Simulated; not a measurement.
Values are calculated unless marked as measured or tabulated.
Ionisation of neutral astatine, [Hg] 6p5, to At+, [Hg] 6p4, under several functionals. Scalar-relativistic Kohn-Sham, spin-polarised, spherical densities, finite nucleus; open shells are filled with parallel spins first (spin-orbit coupling, left out, can overturn this in heavy ions); a radial shooting solver on a logarithmic mesh with Libxc functionals.

| functional | E(At) (hartree) | Exc (hartree) | IE (eV) | -e(HOMO) (eV) | <r> HOMO (bohr) | IE error (eV) |
|---|---|---|---|---|---|---|
| LDA (Slater exchange, Perdew-Zunger correlation) | -22848.0147 | -399.1678 | 10.293 | 6.619 | 2.639 | +0.976 |
| PW91 | -22861.9486 | -413.0359 | 10.020 | 6.414 | 2.644 | +0.703 |
| B86b exchange with PBE correlation | -22861.4661 | -412.5521 | 9.974 | 6.372 | 2.645 | +0.657 |
| XLYP | -22862.2237 | -413.2799 | 9.910 | 6.269 | 2.664 | +0.593 |
| TASK exchange with Perdew-Wang LDA correlation | -22860.4866 | -408.5668 | 10.199 | 6.758 | 2.587 | +0.882 |
| PBEsol | -22854.0182 | -405.1324 | 9.991 | 6.388 | 2.638 | +0.674 |
| Wu-Cohen GGA | -22858.5283 | -409.6188 | 10.016 | 6.398 | 2.633 | +0.699 |

NIST Atomic Spectra Database: 9.318 eV (measured). Closest: XLYP. The Delta-SCF values span 0.38 eV, the total energies 14.21 hartree. The highest occupied level is 6p. Open shells are spherical and high-spin; term and fine-structure splittings are not resolved. Spin-orbit splitting is averaged out at the scalar-relativistic level.

Run times: 14 timed runs behind this took 0.37 to 0.42 s of wall time each (median 0.4 s), on one thread (processor not recorded).
